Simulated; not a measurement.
Pb3+, configuration [Kr] 4d10 4f14 5s2 5p5 5d10 6s1 5f1 (not the ground configuration). Calculated with a radial shooting solver on a logarithmic mesh with Libxc functionals: scalar-relativistic Kohn-Sham, PBEsol, spin-polarised, spherical densities, finite nucleus; open shells are filled with parallel spins first (spin-orbit coupling, left out, can overturn this in heavy ions); Fermi nuclear charge, rms radius 5.5012 fm.

X-ray form factor f0, the Fourier transform of the density (f0(0) = 79):

sin(theta)/lambda (1/angstrom),f0 (electrons)
0.05,78.135
0.1,75.858
0.15,72.738
0.2,69.174
0.25,65.426
0.3,61.691
0.4,54.771
0.5,48.902
0.6,44.020
0.8,36.305
1,30.224
1.25,24.249
1.5,19.975
2,15.243

The run behind this took 0.34 s (wall time) on one thread (processor not recorded).
